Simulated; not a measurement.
Reaction (formal exchange of groups at a C–C bond): `C#CCC#N` + `OC(F)[SiH3]` → `N#CC(O)(F)[SiH3]` + `C#CC`

Calculated with an electronic-structure code (gas phase, PBE0-D4/def2-TZVP geometries, no zero-point term in ΔE). CCSD(T)/CBS adds triple-zeta CCSD(T) − MP2 to the extrapolated MP2 energy (def2 sets, frozen cores). This one scheme is used for every species. Functionals use def2-TZVPP. One conformer a species, not always the lowest.

| species | PBE0 energy (Eh) |
| --- | --- |
| `C#CCC#N` | -208.70636 |
| `OC(F)[SiH3]` | -505.40959 |
| `N#CC(O)(F)[SiH3]` | -597.56896 |
| `C#CC` | -116.54833 |

(1) Work out ΔE.

Largest T1 diagnostic among the species: 0.014.

Results:

(1) ΔE = (-597.56896) + (-116.54833) − (-208.70636) − (-505.40959) = -0.00134 Eh = -0.8 kcal/mol. CCSD(T)/CBS gives -0.5 kcal/mol.

At CCSD(T), def2-SVP lies −1.6 kcal/mol from the extrapolated value and def2-TZVPP −0.4 kcal/mol. From r2SCAN to r2SCAN0 (25 % exact exchange), in def2-TZVPP and without D4, ΔE moves by +0.9 kcal/mol.

Wall times of runs on species here: PBE0-D4/def2-TZVP vibrational analysis (4 runs), 21 s to 3.1 min each. They ran on 2 to 4 threads of Arm Neoverse V1 or Intel Xeon Platinum 8488C (where recorded). Some shared hosts; development build.
